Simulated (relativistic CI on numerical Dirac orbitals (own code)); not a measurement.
Calculated at this level of theory: Dirac-Coulomb-Breit CI, separate exchange-only KLI orbitals for each configuration, QED by a radiative potential, unscaled Slater integrals (own radial code, finite nucleus).

Configuration list (outside the closed core [Kr] 4d10 4f14): 5s²5p⁶5d², 5s²5p⁶5d5f, 5s²5p⁵5d³, 5s²5p⁶5d6s, 5s²5p⁶5d5g, 5s5p⁶5d³, 5s²5p⁵5d²5f, 5s²5p⁶5d6p, 5s²5p⁶5f6s, 5s²5p⁶6s6p, 5s5p⁶5d²5f, 5s²5p⁵5d²5g, 5s²5p⁶5d6d, 5s²5p⁵5d²6s, 5s²5p⁶5d7s, 5s²5p⁶5f5g, 5s²5p⁶5d6f, 5s5p⁶5d²5g, 5s²5p⁵5d²6p, 5s²5p⁶5d7p, 5s²5p⁶5g6p, 5s²5p⁶5f², 5s²5p⁵5f³, 5s²5p⁶6s², 5s²5p⁵5f6s², 5s²5p⁶5g², 5s²5p⁵5f5g², 5p⁶5d⁴, 5p⁵5d⁵, 5p⁵5d⁴5f, 5s²5p⁶5f6p, 5s²5p⁵5f²6p, 5s²5p⁶6p², 5s²5p⁵5f6p², 5s²5p⁶5g6s, 5s²5p⁵5f5g6s. Double excitations out of closed p, d and f shells are left out; levels of such configurations are missing from the list, as are those of other unlisted configurations, and high levels can miss mixing partners. These lack a partner that the ground configuration has and come out too high: 5s5p⁶5d²5f, 5s²5p⁵5d²5g, 5s²5p⁵5d²6s, 5s5p⁶5d²5g, 5s²5p⁵5d²6p.

At this charge energies of transitions that change n are usually good to better than 1 %, and those within a shell (Δn = 0) to a few per cent. Terms inside the open d or f shell come out 10 to 20 % too wide with unscaled integrals.

Outline of the computed level scheme of Pa XXII. Lowest level of each configuration: 5s²5p⁶5d² ³F2 at 0.000 eV; 5s²5p⁵5d³ ⁵F°2 at 95.731 eV.

Some strong electric-dipole decays among the lowest 45 levels: 5s²5p⁵5d³ ³F°2 → 5s²5p⁶5d² ³F2 (1.0e+11 s⁻¹); 5s²5p⁵5d³ ³G°3 → 5s²5p⁶5d² ³F2 (8.2e+10 s⁻¹); 5s²5p⁵5d³ ³D°2 → 5s²5p⁶5d² ³F2 (5.9e+10 s⁻¹); 5s²5p⁵5d³ ³F°4 → 5s²5p⁶5d² ³F3 (2.0e+10 s⁻¹); 5s²5p⁵5d³ ³P°1 → 5s²5p⁶5d² ³P0 (8.3e+09 s⁻¹); 5s²5p⁵5d³ ³G°3 → 5s²5p⁶5d² ³P2 (7.0e+09 s⁻¹); 5s²5p⁵5d³ ³D°3 → 5s²5p⁶5d² ³F2 (5.2e+09 s⁻¹); 5s²5p⁵5d³ ³D°2 → 5s²5p⁶5d² ³P1 (3.6e+09 s⁻¹).

LS names give the leading component of a level, which can be under half, so a name can repeat, a term be missing and a line seem to break the LS rules.

Run time: the run behind this took 11 s on one thread of Arm Neoverse V1. The host was shared with other jobs.
